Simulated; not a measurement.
U+, 91 electrons, occupied as [Xe] 4f14 5d10 5f5 6p6 7s2 (not the ground configuration). Calculated with a radial shooting solver on a logarithmic mesh with Libxc functionals: Dirac Kohn-Sham, PBE, spin-unpolarised, spherical densities, point nucleus; open shells are shared between the two j in proportion to 2j + 1.

X-ray form factor f0, the Fourier transform of the density (f0(0) = 91):

sin(theta)/lambda (1/angstrom),f0 (electrons)
0.05,89.527
0.1,85.904
0.15,81.497
0.2,77.052
0.25,72.783
0.3,68.755
0.4,61.557
0.5,55.452
0.6,50.216
0.8,41.784
1,35.446
1.25,29.307
1.5,24.387
2,17.719

Timing: the calculation behind this took 0.33 s (wall time) on one thread of Arm Neoverse N1. The host was shared with other jobs, which can slow a run.
